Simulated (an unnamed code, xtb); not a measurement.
Ranking isomers of C4H2F4

6 gas-phase structures of C4H2F4, from a drawn sample of its isomers (lower ones may exist). Each was relaxed with GFN2-xTB:

A. `F/C=C\C(F)=C(F)F`, a singlet
B. `C#C[C@H](F)C(F)(F)F`, a singlet
C. `FC1=C[C@@H]1C(F)(F)F`, a singlet
D. `FC1=C(C(F)(F)F)C1`, a singlet
E. `FCC#CC(F)(F)F`, a singlet
F. `F[C@@H]1C=C1C(F)(F)F`, a singlet

**Question.** Which do you expect lowest at r2SCAN-D4/def2-SVP, and how would the others follow?

**Answer.** Calculated order at r2SCAN-D4/def2-SVP: A (0.0), B (4.4), E (6.1), F (8.4), C (11.8), D (16.9) kcal/mol. CCSD(T)/def2-SVP + ΔMP2/def2-TZVPP after further relaxation puts B lowest instead.

Energies above the lowest of each column, in kcal/mol; the last columns are at PBE0-D3(BJ)/def2-SVP geometries (a dash: not run or not comparable):

| structure | GFN2-xTB | HF/STO-3G | r2SCAN-D4/def2-SVP | PBE0-D3(BJ)/def2-SVP | CCSD(T)/def2-SVP + ΔMP2/def2-TZVPP |
| --- | --- | --- | --- | --- | --- |
| A | 0.0 | 0.0 | 0.0 | 0.0 | 4.6 |
| B | 8.1 | 5.0 | 4.4 | 3.9 | 0.0 |
| E | 3.6 | 2.8 | 6.1 | 5.3 | 3.0 |
| F | 17.6 | 19.7 | 8.4 | 6.0 | 11.6 |
| C | 17.8 | 18.3 | 11.8 | 9.2 | 16.9 |
| D | 21.4 | 19.7 | 16.9 | 13.7 | – |

CCSD(T)/def2-SVP + ΔMP2/def2-TZVPP puts B lowest of those it was run on; GFN2-xTB picks A, HF/STO-3G picks A, r2SCAN-D4/def2-SVP picks A, PBE0-D3(BJ)/def2-SVP picks A. CCSD(T)/def2-SVP + ΔMP2/def2-TZVPP orders those it was run on as B (0.0), E (3.0), A (4.6), F (11.6), C (16.9) kcal/mol. Flexible structures stand in one conformer each, not always the lowest. Frequencies (GFN2-xTB) were run for A, B, C, E, F alone. The ΔMP2 step shifts differences by up to 3.6 kcal/mol, which makes them less sure. ΔMP2 is the change of the MP2 energy from the smaller to the larger basis.

Over these structures GFN2-xTB departs from r2SCAN-D4/def2-SVP by 3.1 kcal/mol on average once a common shift is removed. The r2SCAN-D4/def2-SVP energy: about 2.1 s on a shared host (unnamed code).

Hardware for the timed runs behind this: 2 threads of Intel Xeon at 2.7 GHz. The machines were shared, and the unnamed code was a development build.
